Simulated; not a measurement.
def2 core potentials replace the inner electrons of Sn.

## adamantane-like cage (HSn)3(trifluoromethylSn)O6 (charge 0, multiplicity 1)

All values below come from PBE-D3(BJ)/def2-SVP // B3LYP-D3(BJ)/def2-SVP run with an electronic-structure code.

The HOMO comes out as -6.64 eV. The dipole moment comes out as 1.60 D, the LUMO is -2.98 eV and the HOMO–LUMO gap is 3.66 eV. The total energy is -1646.7544 Ha and the cost comes out as very roughly 80 core-seconds.

```xyz
17

Sn     0.6955     0.6958     0.6951
Sn     0.7143    -1.7085    -1.7215
Sn    -1.7226     0.7142    -1.7078
Sn    -1.7079    -1.7218     0.7159
O      1.7392    -0.4956    -0.5084
O     -0.5084     1.7393    -0.4961
O     -0.4953    -0.5075     1.7398
O     -2.7255    -0.5024    -0.4884
O     -0.4896    -2.7253    -0.5011
O     -0.5031    -0.4903    -2.7248
H      1.6928    -2.6842    -2.7084
H     -2.7099     1.6926    -2.6833
H     -2.6831    -2.7084     1.6953
C      1.9712     1.9709     1.9690
F      2.7430     2.7665     1.2191
F      2.7673     1.2216     2.7409
F      1.2221     2.7431     2.7648
```
